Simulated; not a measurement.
C4H7NSi (`C[C@H]1[SiH2][C@@H]1C#N`). The species carries charge 0 and has multiplicity 1.

```xyz
13

C    -0.009   -0.554    1.671
C    -0.051   -0.574    0.165
Si   -1.298    0.329   -0.853
C     0.522    0.670   -0.572
C     1.482    0.458   -1.602
N     2.243    0.260   -2.446
H     1.015   -0.675    2.037
H    -0.395    0.387    2.071
H    -0.616   -1.361    2.087
H     0.302   -1.502   -0.280
H    -2.241    1.250   -0.187
H    -1.708   -0.200   -2.166
H     0.753    1.512    0.076
```

Q: List the harmonic frequencies (cm⁻¹, unscaled) at PBE0-D4/def2-TZVP. (Best estimate.)

A: the program gave: 108, 169, 217, 249, 308, 462, 525, 538, 580, 619, 673, 712, 825, 913, 925, 963, 1064, 1104, 1123, 1136, 1271, 1358, 1409, 1483, 1491, 2266, 2299, 2353, 3040, 3105, 3125, 3146, 3156.

Q: Is this a minimum?

A: Yes, all 33 modes are real.

Q: Give the ideal-gas thermochemistry at 298.15 K and 1 bar (rigid rotor, harmonic oscillator; point group C1, symmetry number 1).

A: Zero-point energy 255.5 kJ/mol; H(298) − E = 276.8 kJ/mol; entropy 344.5 J/(mol·K), of which translation 165.9, rotation 114.9, vibration 63.6; G(298) − E = 174.1 kJ/mol.

Q: And at 400, 500, 600, 800 and 1000 K?

A: 
| T (K) | H − E (kJ/mol) | S (J/mol/K) | G − E (kJ/mol) |
| --- | --- | --- | --- |
| 400 | 290.2 | 383.1 | 137.0 |
| 500 | 306.0 | 418.2 | 96.9 |
| 600 | 323.8 | 450.6 | 53.4 |
| 800 | 364.2 | 508.4 | -42.6 |
| 1000 | 409.3 | 558.8 | -149.4 |

Wall-clock times of runs on this molecule (13 atoms): PBE0-D4/def2-TZVP relaxation, 25 s; PBE0-D4/def2-TZVP vibrational analysis, 2.7 min. They ran on 4 threads of Intel Xeon 6975P-C. The hosts were shared, so the times are rough. The program was a development build.
